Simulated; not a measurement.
Reactions of `C=C(C)F`.

Computed with an electronic-structure code on PBE0-D4/def2-TZVP structures; ΔE is electronic, products minus reactants. CCSD(T)/CBS adds triple-zeta CCSD(T) − MP2 to the extrapolated MP2 energy (def2 sets, frozen cores). This one scheme is used for every species. DFT in def2-TZVPP. B3LYP here is the variant with VWN-RPA as its local correlation; programs differ in this. def2 core potentials past Kr. For Sn outer-core shells are correlated without core-valence functions, which leaves a few kJ/mol of doubt a bond. Each species was taken in one conformer, which may not be the lowest. Close contacts that the SMILES don't draw, and that count in the energies: Al···F 2.08 Å in `C=C(F)[SiH2][O][AlH2]`.

```tsv
reaction	PBE-D4 (kJ/mol)	PBE0-D4 (kJ/mol)	MP2/CBS(def2) (kJ/mol)	B3LYP-D4 (kJ/mol)
`C=C(C)F` + `[AlH2][O][SiH3]` → `C=C(F)[SiH2][O][AlH2]` + CH₄	-43	-39	-45	-42
`C=C(C)F` + `CCC(CC)CC` → `CCC(CC)C(C)C` + `C=CF`	30	29	22	29
`C=C(C)F` + `N=CS` → `C=C(C)SC=N` + H–F	-22	-22	-49	-17
`C=C(C)F` + `[OH][SnH2][SH]` → `C[O][SnH2][SH]` + `C=CF`	89	91	95	84
```

Q: Give the CCSD(T)/CBS values in the same order. (An estimate is asked.)

A: the program gave: -47, 23, -33, 89 kJ/mol.

Largest T1 diagnostic: 0.014, for `N=CS`.

Wall times of runs on species here: PBE0-D4/def2-TZVP vibrational analysis (6 runs), 1.2 to 62 s each. They ran on 2 to 4 threads of various AMD EPYC, Arm Neoverse and Intel Xeon processors (where recorded). Some shared hosts; development build.
